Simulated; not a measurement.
The numbers below are computed, except where a source is named.
Hg V, configuration [Xe] 4f14 5d8 (the NIST ground configuration). Code: a radial shooting solver on a logarithmic mesh with Libxc functionals. Model: scalar-relativistic Kohn-Sham, OLYP, spin-polarised, spherical densities, finite nucleus; open shells are filled with parallel spins first (spin-orbit coupling, left out, can overturn this in heavy ions); Fermi nuclear charge, rms radius 5.4648 fm.

Normalised radial functions P(r) = r R(r), r in bohr:

r,5p up,6s up
0.002036,0.0083,0.0580
0.002738,0.0135,0.0688
0.003681,0.0218,0.0794
0.004949,0.0349,0.0881
0.006653,0.0551,0.0921
0.008945,0.0853,0.0872
0.01203,0.1279,0.0687
0.01604,0.1816,0.0334
0.02157,0.2438,-0.0211
0.029,0.2954,-0.0851
0.03898,0.3020,-0.1344
0.05241,0.2173,-0.1316
0.07047,0.0135,-0.0468
0.09474,-0.2597,0.0987
0.1264,-0.4289,0.1989
0.1699,-0.2901,0.1281
0.2284,0.1819,-0.1158
0.3071,0.6033,-0.2867
0.4129,0.4593,-0.1198
0.5551,-0.2699,0.2726
0.7463,-0.9905,0.4355
0.9954,-1.1498,0.1136
1.338,-0.7912,-0.4670
1.799,-0.3380,-0.8064
2.419,-0.0849,-0.6990
3.252,-0.0115,-0.3712
4.373,-0.0007,-0.1042
5.879,0.0000,-0.0133

5p up: eigenvalue -117.54 eV, 3 radial nodes at r = 0.0716, 0.207, 0.505 bohr, <r> = 1.03 bohr, 90 % of the charge inside 1.48 bohr. 6s up (empty): eigenvalue -46.046 eV, 5 radial nodes at r = 0.0194, 0.0780, 0.201, 0.454, 1.06 bohr, <r> = 2.12 bohr, 90 % of the charge inside 3.04 bohr.

Time and hardware: the run behind this took 0.3 s (wall time) on one thread (processor not recorded).
